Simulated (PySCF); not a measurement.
C6H9PSi.
Geometry (GFN2-xTB, Å), atoms numbered from 1 in this order:
```xyz
17
C6H9PSi angstrom
C     -2.773    0.785   -0.635
C     -1.424    0.216   -0.293
C     -1.306   -1.142   -0.055
C     -0.115   -1.773    0.262
C      1.090   -1.097    0.372
C      1.246    0.264    0.184
Si     2.946    1.079    0.369
P     -0.079    1.326   -0.223
H     -2.712    1.862   -0.782
H     -3.158    0.331   -1.549
H     -3.487    0.581    0.163
H     -2.203   -1.747   -0.124
H     -0.127   -2.841    0.430
H      1.971   -1.677    0.623
H      2.926    1.981    1.524
H      3.251    1.838   -0.846
H      3.944    0.026    0.571
```

The calculation used PySCF 2.14.0, density-fitted response routines, TDDFT wB97X-D/def2-SVPD, vertical, gas phase, core orbitals frozen in the response.

Ground-to-excited transition dipoles (e·a0, same axes as the geometry; the sign carries no meaning), for the states with f of 0.002 or more among the lowest 8:

```tsv
state	E (hartree)	μx	μy	μz
S1	0.1712	-0.071	0.396	-0.076
S2	0.1806	-0.046	0.014	0.347
S3	0.1840	-0.103	0.665	-0.104
S6	0.2134	1.705	0.194	0.287
S7	0.2319	-0.039	-0.011	0.154
S8	0.2339	0.212	1.478	-0.185
```

(1) What oscillator strength does each state have?

(2) What angle do the transition dipoles of S3 and S8 make?

(3) How is the summed strength of these states shared among x, y and z?

(4) What peak molar absorption coefficient would the strongest computed level give as a lone Gaussian band 0.3 eV wide at half height?

Answers

(1) f = (2/3) ΔE |μ|² with ΔE in hartree (27.2114 eV).

```json
{"state": "S1", "|μ|² (au)": "0.167", "|μ| (D)": "1.04", "f": "0.019"}
{"state": "S2", "|μ|² (au)": "0.123", "|μ| (D)": "0.89", "f": "0.015"}
{"state": "S3", "|μ|² (au)": "0.464", "|μ| (D)": "1.73", "f": "0.057"}
{"state": "S6", "|μ|² (au)": "3.028", "|μ| (D)": "4.42", "f": "0.431"}
{"state": "S7", "|μ|² (au)": "0.025", "|μ| (D)": "0.41", "f": "0.004"}
{"state": "S8", "|μ|² (au)": "2.263", "|μ| (D)": "3.82", "f": "0.353"}
```

(2) |cos θ| = |μa·μb| / (|μa| |μb|) = 0.96, so θ ≈ 17° (taken between 0 and 90°, since the signs are arbitrary).

(3) (2/3) Σ ΔE μα² gives 0.423 for x, 0.418 for y and 0.037 for z, 0.878 in all.

(4) ε(max) = 2.175×10⁸ f / FWHM, with the width in cm⁻¹. S6: 2.175×10⁸ × 0.4308 / 2420 ≈ 39000 L mol⁻¹ cm⁻¹.

Time and hardware: the TDDFT wB97X-D/def2-SVPD run behind this (17 atoms in its input) took 51 s on one thread of Intel Xeon Platinum 8488C, with a peak memory of 1 GiB. The host was shared with other jobs.
